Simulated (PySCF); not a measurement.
## One molecule, a ladder of functionals, a line

Molecule: SMILES COB(O)C#N, C2H4BNO2.

Atoms are numbered as in `[CH3:1][O:2][B:3]([OH:4])[C:5]#[N:6]`. Hydrogens are named by the atom that carries them.

GIAO shieldings (ppm, equivalent atoms averaged) in PySCF on the PBE0-D3(BJ)/def2-SVP geometry, basis pcSseg-2, gas phase, non-relativistic:

```csv
functional,exact exchange (%),σ(C1),σ(O4),σ(O2),σ(B3)
BLYP,0,120.8,181.8,199.3,77.8
BP86,0,124.9,183.4,202.7,80.4
PBE,0,125.3,182.5,201.7,79.8
B3LYP,20,126.0,192.2,213.1,81.0
PBE0,25,131.3,195.6,218.6,83.7
mPW1PW91,25,130.5,195.8,218.6,83.6
HF,100,142.9,225.4,258.8,95.5
```

Question: Fit each shielding as a line in the percentage of exact exchange.

Answer: σ(C1) = 124.1 + 0.19 x (rms 1.9 ppm); σ(O4) = 183.4 + 0.43 x (rms 1.1 ppm); σ(O2) = 202.1 + 0.58 x (rms 1.6 ppm); σ(B3) = 79.2 + 0.16 x (rms 0.9 ppm). The functionals also differ in their semilocal parts, which the line can't hold; Hartree–Fock has no correlation at all.

Question: What does the line predict for BHandHLYP (50 %), and what does the run give?

Answer: σ(C1): 133.6 predicted, 132.7 computed; σ(O4): 204.9 predicted, 205.9 computed; σ(O2): 231.1 predicted, 231.6 computed; σ(B3): 87.2 predicted, 86.0 computed ppm.

Time and hardware: 8 timed runs behind this (inputs of 10 atoms) needed 16 to 41 s of wall time each (median 26 s), on one thread of Arm Neoverse V1. For example: HF/pcSseg-2 NMR shielding, 16 s; BHandHLYP/pcSseg-2 NMR shielding, 25 s; BP86/pcSseg-2 NMR shielding, 39 s; PBE/pcSseg-2 NMR shielding, 41 s. The times give a sense of scale, and aren't a controlled comparison. The hosts were shared with other jobs.
